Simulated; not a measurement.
Computed with an electronic-structure code on PBE0-D4/def2-TZVP structures; ΔE is electronic, products minus reactants. CCSD(T)/CBS adds triple-zeta CCSD(T) − MP2 to the extrapolated MP2 energy (def2 sets, frozen cores). This one scheme is used for every species. Functionals use def2-TZVPP. Each species was taken in one conformer, which may not be the lowest.

`[AlH2][SiH2]P` + `C=C=C=N` → `C=C=C=[N][AlH2]` + `[SiH3]P`  (cleavage of the Al–Si bond)

`[AlH2][SiH2]P`:

Cartesian coordinates in Å:
```
Al 0.925 -1.493 -0.984
Si -0.444 -0.222 0.608
P -0.840 1.850 -0.226
H 0.477 -1.574 -2.505
H 2.258 -2.227 -0.527
H 0.137 -0.174 1.981
H -1.789 -0.860 0.727
H -1.232 2.418 1.016
H 0.508 2.281 -0.091
```

`C=C=C=N`:

```xyz
7

C    -1.374   -0.160    0.710
C    -0.216    0.073    0.146
C     0.909    0.249   -0.420
N     1.993    0.556   -0.918
H    -1.899    0.610    1.272
H    -1.860   -1.131    0.643
H     2.446   -0.198   -1.434
```

`C=C=C=[N][AlH2]`:

Cartesian coordinates in Å:
```
C 1.510 -1.600 1.629
C 0.775 -0.837 0.858
C 0.076 -0.089 0.093
N -0.589 0.616 -0.626
Al -1.553 1.650 -1.680
H 2.553 -1.819 1.401
H 1.115 -2.055 2.537
H -2.339 0.941 -2.849
H -1.547 3.194 -1.363
```

`[SiH3]P`:

Z-matrix (Å, degrees):
```
Si
P 1 2.255
H 1 1.487 2 113.9
H 1 1.486 2 108.0 3 -121.2
H 1 1.486 2 108.0 3 121.2
H 2 1.421 1 93.8 3 -46.7
H 2 1.421 1 93.8 3 47.0
```

| level | ΔE (kcal/mol) |
| --- | --- |
| PBE-D4 | -23.3 |
| r2SCAN0-D4 | -27.1 |
| HF/def2-TZVPP | -30.5 |
| HF/CBS(def2) | -30.8 |

(1) What does CCSD(T)/CBS give? (Estimate.)

Largest T1 diagnostic among the species: 0.016.

Answers

(1) The calculation gave: -26.2 kcal/mol. The listed levels differ from it by 2.9, -0.9, -4.3, -4.6 kcal/mol.

Leaving LDA and LC-ωPBE aside and taking each functional with its dispersion term where it has one, the values, not all of them listed here, spread over 6.0 kcal/mol, from B2PLYP to revPBE-D4. LDA lies −1.5 kcal/mol from PBE without D4. At CCSD(T), def2-SVP lies −1.4 kcal/mol from the extrapolated value and def2-TZVPP −0.1 kcal/mol.

CCSD(T)/CBS has its own doubt, a few kJ/mol and more with outer-core shells, so smaller differences from it don't rank the levels.

Wall times of runs on species here (7 to 9 atoms): CCSD(T)/def2-SVP single point (4 runs), 1.1 to 4.4 s each; PBE-D4/def2-TZVPP single point (4 runs), 1.6 to 3.2 s each; PBE0-D4/def2-TZVPP single point (4 runs), 1.8 to 3.6 s each; r2SCAN0-D4/def2-TZVPP single point (4 runs), 3.1 to 6.5 s each; PBE0-D4/def2-TZVP relaxation (4 runs), 11 to 42 s each; PBE0-D4/def2-TZVP vibrational analysis (4 runs), 52 s to 2.8 min each. They ran on 2 threads of various Arm Neoverse and Intel Xeon processors (where recorded). Some hosts were shared, so the times are rough. The program was a development build.
